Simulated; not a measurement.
Isolated molecules relaxed with PBE0-D4/def2-TZVP; ΔE leaves out vibrations. CBS: MP2 limit from def2 TZ/QZ plus the TZ coupled-cluster correction, frozen cores. This one scheme is used for every species. Functionals use def2-TZVPP. B3LYP here is the variant with VWN-RPA as its local correlation; programs differ in this. def2 core potentials past Kr. For Sn outer-core shells are correlated without core-valence functions, which leaves a few kJ/mol of doubt a bond. Each species was taken in one conformer, which may not be the lowest.

Consider the formal hydrolysis of the Sn–C bond: `B[CH2][SnH2][F]` + H₂O → `[OH][SnH2][F]` + `BC`.

```tsv
level	ΔE (kcal/mol)	difference from CCSD(T)/CBS
PBE-D4	-1.9	-0.5
r2SCAN-D4	-3.5	-2.1
PBE0-D4	-1.5	-0.1
B3LYP-D4	-3.8	-2.4
ωB97X-V	-4.5	-3.1
ωB97M-V	-3.1	-1.7
B2PLYP	-4.4	-3.0
r2SCAN	-3.7	-2.3
PBE0	-2.4	-1.0
B3LYP	-5.4	-4.0
SCS-MP2/def2-TZVPP	-2.9	-1.5
CCSD/def2-TZVPP	-2.3	-0.9
CCSD(T)/def2-TZVPP	-1.6	-0.2
HF/def2-QZVPP	-8.2	-6.8
HF/CBS(def2)	-8.2	-6.8
MP2/CBS(def2)	-0.7	0.7
CCSD(T)/CBS	-1.4	0
```

Largest T1 diagnostic among the species: 0.014.

The D4 term adds +1.7 kcal/mol with B3LYP and +0.9 kcal/mol with PBE0; it sums over pairs of atoms, weighted by their polarisabilities, and B3LYP, whose exchange is more repulsive, gets the larger term. In def2-TZVPP, CCSD(T) changes the Hartree–Fock value by +6.3 kcal/mol (the triples alone add +0.7 kcal/mol) and MP2 changes it by +7.0 kcal/mol.

CCSD(T)/CBS has its own doubt, a few kJ/mol and more with outer-core shells, so smaller differences from it don't rank the levels.

Wall-clock times of runs on species here (3 to 10 atoms): PBE-D4/def2-TZVPP single point (4 runs), 0.25 to 1.5 s each on 2 to 4 threads; B97M-V/def2-TZVPP single point (3 runs), 0.55 to 4.1 s each on 2 threads; wB97M-V/def2-TZVPP single point (4 runs), 0.55 to 5.5 s each on 2 to 4 threads; PBE0-D4/def2-TZVP vibrational analysis (3 runs), 0.8 to 45 s each on 2 threads. They ran on AMD EPYC 7R13 or Intel Xeon 6975P-C (where recorded). Some hosts were shared, and the program was a development build.
